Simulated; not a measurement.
`CC[SiH2][GaH2]` → `[SiH3]C[CH2][GaH2]`  (isomerisation)

Computed with an electronic-structure code on PBE0-D4/def2-TZVP structures; ΔE is electronic, products minus reactants. CCSD(T)/CBS is the MP2 limit (def2-TZVPP, def2-QZVPP) plus CCSD(T) − MP2 in def2-TZVPP, frozen cores. DFT in def2-TZVPP. B3LYP here is the variant with VWN-RPA as its local correlation; programs differ in this. HSE06 is defined as in plane-wave codes. For Ga outer-core shells are correlated without core-valence functions, which leaves a few kJ/mol of doubt a bond. Scalar relativity is left out up to krypton. One conformer a species, not always the lowest.

```
             level  ΔE (kcal/mol)  difference from CCSD(T)/CBS
       LDA (SPW92)            4.9                         -0.8
         revPBE-D4            8.0                          2.3
            B97M-V            7.9                          2.2
          B3LYP-D4            7.9                          2.2
          BHLYP-D4            7.7                          2.0
      CAM-B3LYP-D4            7.1                          1.4
              BLYP            9.6                          3.9
             B3LYP            9.1                          3.4
           r2SCANh            7.1                          1.4
             HSE06            8.6                          2.9
             BHLYP            8.7                          3.0
     CCSD/def2-SVP            8.2                          2.5
    MP2/def2-TZVPP            4.3                         -1.4
   CCSD/def2-TZVPP            6.4                          0.7
SCS-MP2/def2-QZVPP            5.2                         -0.5
    CCSD/CBS(def2)            6.3                          0.6
       CCSD(T)/CBS            5.7                            0
```

Largest T1 diagnostic among the species: 0.012.

Leaving LDA and LC-ωPBE aside and taking each functional with its dispersion term where it has one, the values, not all of them listed here, spread over 2.0 kcal/mol, from ωB97M-V to PBE-D4. LDA lies −3.9 kcal/mol from PBE without D4. At CCSD(T), def2-SVP lies +2.0 kcal/mol from the extrapolated value and def2-TZVPP +0.1 kcal/mol. The D4 term adds −1.3 kcal/mol with B3LYP and −0.6 kcal/mol with PBE0; it sums over pairs of atoms, weighted by their polarisabilities, and B3LYP, whose exchange is more repulsive, gets the larger term.

CCSD(T)/CBS has its own doubt, a few kJ/mol and more with outer-core shells, so smaller differences from it don't rank the levels.

Wall-clock times of runs on species here (13 atoms): revPBE-D4/def2-TZVPP single point (2 runs), 1.4 to 3 s each; PBE0-D4/def2-TZVPP single point (2 runs), 2.2 to 4.8 s each; CAM-B3LYP-D4/def2-TZVPP single point (2 runs), 2.7 to 5.5 s each; B97M-V/def2-TZVPP single point (2 runs), 4.8 to 14 s each; MP2/def2-QZVPP single point (2 runs), 19 to 40 s each; CCSD(T)/def2-TZVPP single point (2 runs), 64 s to 4.9 min each. They ran on 4 threads of Arm Neoverse V1 or Intel Xeon 6975P-C. The hosts were shared, so the times are rough. The program was a development build.
